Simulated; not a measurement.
Excited configurations of Ra: one electron is placed in a higher orbital outside [Rn] 7s1. The ground configuration is [Rn] 7s2. Method: non-relativistic Kohn-Sham, PBE, spin-polarised, spherical densities, point nucleus; open shells are filled with parallel spins first (spin-orbit coupling, left out, can overturn this in heavy ions); relativity is left out, which matters for an element this heavy; computed with a radial shooting solver on a logarithmic mesh with Libxc functionals. Excitation = E - E(ground); binding = E(ion) - E, where the ion is the core of charge +1; n* = 1/sqrt(2 binding) in atomic units, and the quantum defect is n - n*.

| outer orbital | excitation (eV) | binding (eV) | quantum defect | eigenvalue (eV) |
|---|---|---|---|---|
| 6d | 0.173 | 4.633 | 4.286 | -2.000 |
| 6f | 3.802 | 1.004 | 2.318 | -0.463 |
| 7p | 1.307 | 3.499 | 5.028 | -1.972 |
| 7f | 4.073 | 0.732 | 2.690 | -0.407 |

The Delta-SCF ionisation energy is 4.806 eV (NIST Atomic Spectra Database: 5.278 eV, measured). Self-interaction in the functional shifts the binding energies and quantum defects, so they are the method's values and not measured ones. Relativity is left out here, which matters for elements this heavy.

Time and hardware: 6 timed runs behind this took 0.2 to 0.52 s of wall time each (median 0.25 s), on one thread (processor not recorded).
